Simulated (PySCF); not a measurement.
In(H)2(Me)(SH2) (CH₇InS), SMILES S.[CH3][InH2] (of its parts, which are bonded in the computed structure), neutral, multiplicity 1. Atoms are numbered in the order given.

```xyz
10

In    -0.3725    -0.3969    -0.4498
H      0.0624    -2.0499    -0.0550
H     -2.0305     0.1432    -0.2588
C      1.0349     0.8392    -1.5970
H      0.8380     1.9188    -1.4423
H      0.9200     0.6257    -2.6794
H      2.0838     0.6158    -1.3176
S      0.4920     0.6660     2.1158
H      1.8184     0.5419     1.8285
H      0.4762     1.9612     1.6920
```
Charge 0, spin multiplicity 1.

Geometry: PBE-D3(BJ)/def2-SVP. The def2 effective core potentials stand for the cores of In; spin–orbit coupling is left out.

Calculation: PBE/def2-TZVP run with PySCF.

ESP charges are fitted to the potential on shells at 1.4 to 2.0 van der Waals radii. Atomic charges (e):

```csv
atom,Löwdin,ESP fit,Mulliken
In1,0.02,0.68,0.43
H2,-0.09,(withheld),-0.14
H3,-0.09,(withheld),-0.14
C4,-0.57,-0.78,-0.68
H5,0.12,0.15,0.12
H6,0.13,0.18,0.13
H7,0.12,0.15,0.12
S8,0.23,(withheld),-0.25
H9,0.07,(withheld),0.20
H10,0.07,(withheld),0.20
```

Fill in the missing entries. (An estimate is asked for; the answer gives what the named calculation found.)


- H2, ESP fit: -0.26
- H3, ESP fit: -0.26
- S8, ESP fit: -0.22
- H9, ESP fit: 0.18
- H10, ESP fit: 0.19
